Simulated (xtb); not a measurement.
H₂Te, charge +2, singlet, at a GFN2-xTB geometry of the parent state (a state made from the parent by changing its charge); GFN1-xTB (xtb 6.7.1).

Here is a job for xtb.
```
$ xtb mol.xyz --gfn 1 --chrg 2 --uhf 0 --json

# file mol.xyz
3

Te    -0.00025927     0.04373338     0.00203842
H     -1.13139252    -1.14269398    -0.07705391
H      1.14487465    -1.13144164    -0.02894369
```

What the program printed (banner, timings and long lists left out):

```
   ID    Z sym.   atoms
    1   52 Te     1
    2    1 H      2, 3

           -------------------------------------------------
          |                Calculation Setup                |
           -------------------------------------------------

           -------------------------------------------------
          |                 G F N 1 - x T B                 |
           -------------------------------------------------

          ...................................................
          :                      SETUP                      :
          :.................................................:
          :  # basis functions                  14          :
          :  # atomic orbitals                  13          :
          :  # shells                            7          :
          :  # electrons                         6          :
          :  # halogen bonds                     0          :
          :  max. iterations                   250          :
          :  Hamiltonian                  GFN1-xTB          :
          :  restarted?                      false          :
          :  GBSA solvation                  false          :
          :  PC potential                    false          :
          :  electronic temp.          300.0000000     K    :
          :  accuracy                    1.0000000          :
          :  -> integral cutoff          0.2500000E+02      :
          :  -> integral neglect         0.1000000E-07      :
          :  -> SCF convergence          0.1000000E-05 Eh   :
          :  -> wf. convergence          0.2000000E-04 e    :
          :  Broyden damping             0.4000000          :
          :  net charge                          2          :
          :  unpaired electrons                  0          :
          ...................................................

 iter      E             dE          RMSdq      gap      omega  full diag
   1     -3.3525939 -0.335259E+01  0.357E+00    0.75       0.0  T
   2     -3.3925335 -0.399396E-01  0.212E+00    1.28       1.0  T
   3     -3.3926359 -0.102446E-03  0.136E+00    1.25       1.0  T
   4     -3.3926358  0.955319E-07  0.182E-02    1.25       3.2  T
   5     -3.3926367 -0.875040E-06  0.945E-04    1.25      61.1  T
   6     -3.3926367 -0.234998E-08  0.204E-05    1.25    2832.3  T
   7     -3.3926367 -0.719869E-12  0.209E-07    1.25  100000.0  T

   *** convergence criteria satisfied after 7 iterations ***

         :::::::::::::::::::::::::::::::::::::::::::::::::::::
         ::                     SUMMARY                     ::
         :::::::::::::::::::::::::::::::::::::::::::::::::::::
         :: total energy              -3.381242512242 Eh    ::
         :: gradient norm              0.030973740297 Eh/a0 ::
         :: HOMO-LUMO gap              1.248678950966 eV    ::
         ::.................................................::
         :: SCC energy                -3.392636705614 Eh    ::
         :: -> electrostatic           0.664254702784 Eh    ::
         :: repulsion energy           0.011767076212 Eh    ::
         :: dispersion energy         -0.000372882840 Eh    ::
         :: halogen bond corr.         0.000000000000 Eh    ::
         :: add. restraining           0.000000000000 Eh    ::
         :: total charge               2.000000000000 e     ::
         :::::::::::::::::::::::::::::::::::::::::::::::::::::

           -------------------------------------------------
          |                Property Printout                |
           -------------------------------------------------

    * Orbital Energies and Occupations

         #    Occupation            Energy/Eh            Energy/eV
      -------------------------------------------------------------
         1        2.0000           -1.8696342             -50.8753
         2        2.0000           -1.1815075             -32.1505
         3        2.0000           -1.1731924             -31.9242 (HOMO)
         4                         -1.1273042             -30.6755 (LUMO)
         5                         -0.8716236             -23.7181
         6                         -0.7897371             -21.4898
         7                         -0.7130668             -19.4035
         8                         -0.7130668             -19.4035
         9                         -0.7130668             -19.4035
        10                         -0.6649677             -18.0947
        11                         -0.6465732             -17.5942
        12                         -0.2866463              -7.8000
        13                          0.2006901               5.4611
      -------------------------------------------------------------
                  HL-Gap            0.0458881 Eh            1.2487 eV
             Fermi-level           -1.1502482 Eh          -31.2998 eV

  Mulliken/CM5 charges         n(s)   n(p)   n(d)
     1Te    1.02210  0.94604   2.014  2.977 -0.013
     2H     0.48895  0.52698   0.511  0.000  0.000
     3H     0.48895  0.52698   0.511  0.000  0.000

Wiberg/Mayer (AO) data.
largest (>0.10) Wiberg bond orders for each atom

 ---------------------------------------------------------------------------
     #   Z sym  total        # sym  WBO       # sym  WBO       # sym  WBO
 ---------------------------------------------------------------------------
     1  52 Te   1.512 --     2 H    0.756     3 H    0.756
     2   1 H    0.760 --     1 Te   0.756
     3   1 H    0.760 --     1 Te   0.756
 ---------------------------------------------------------------------------

Topologies differ in total number of bonds
Writing topology from bond orders to xtbtopo.mol

 dipole moment from electron density (au)
     X       Y       Z
   0.0113  -1.9095  -0.0890  total (Debye):    4.859

           -------------------------------------------------
          | TOTAL ENERGY               -3.381242512242 Eh   |
          | GRADIENT NORM               0.030973740297 Eh/α |
          | HOMO-LUMO GAP               1.248678950966 eV   |
           -------------------------------------------------

normal termination of xtb
```
